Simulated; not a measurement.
Valence configurations of the seaborgium ion Sg3+ (all share [Rn]). Method: Dirac Kohn-Sham, PBE, spin-unpolarised, spherical densities, finite nucleus; open shells fill j = l - 1/2 first; Fermi nuclear charge, rms radius 5.97 fm (estimated from 0.836 A^(1/3) + 0.57 fm); computed with a radial shooting solver on a logarithmic mesh with Libxc functionals. Energies are relative to 5f14 6d3; eigenvalues in eV.

5f14 6d3: E (eV) 0.000; e(5f5/2) -58.400; e(5f7/2) -54.695; e(6d3/2) -29.757
5f14 6d2 7s1: E (eV) 0.532; e(5f5/2) -60.805; e(5f7/2) -57.092; e(6d3/2) -31.340; e(7s1/2) -30.549
5f14 6d2 7p1: E (eV) 7.461; e(5f5/2) -61.833; e(5f7/2) -58.119; e(6d3/2) -32.130; e(7p1/2) -24.177
5f13.5 6d3 7s0.5: E (eV) 13.367; e(5f5/2) -62.465; e(5f7/2) -58.696; e(6d3/2) -31.368; e(7s1/2) -30.427
5f14 6d1 7p2: E (eV) 15.901; e(5f5/2) -65.315; e(5f7/2) -61.591; e(6d3/2) -34.494; e(7p1/2) -25.564
5f14 6d0.5 7s0.5 7p2: E (eV) 16.829; e(5f5/2) -66.571; e(5f7/2) -62.843; e(6d3/2) -35.295; e(7p1/2) -25.994; e(7s1/2) -33.304
5f13 6d2 7s2: E (eV) 30.205; e(5f5/2) -69.158; e(5f7/2) -65.316; e(6d3/2) -34.671; e(7s1/2) -32.462
5f13 6d3 7p1: E (eV) 35.439; e(5f5/2) -67.613; e(5f7/2) -63.778; e(6d3/2) -33.792; e(7p1/2) -24.757
5f12 6d3 7s2: E (eV) 62.907; e(5f5/2) -75.069; e(5f7/2) -71.106; e(6d3/2) -36.332; e(7s1/2) -33.211
5f12 6d2 7s2 7p1: E (eV) 74.137; e(5f5/2) -78.727; e(5f7/2) -74.754; e(6d3/2) -38.821; e(7p1/2) -27.034; e(7s1/2) -34.860

NIST lists [Rn] 5f14 6d3 as the ground configuration; this level of theory agrees among the configurations tried. The energies are those of spherical spin-averaged densities, not of single terms.

Run times: 10 timed runs behind this needed 0.21 to 0.23 s of wall time each (median 0.22 s), on one thread (processor not recorded).
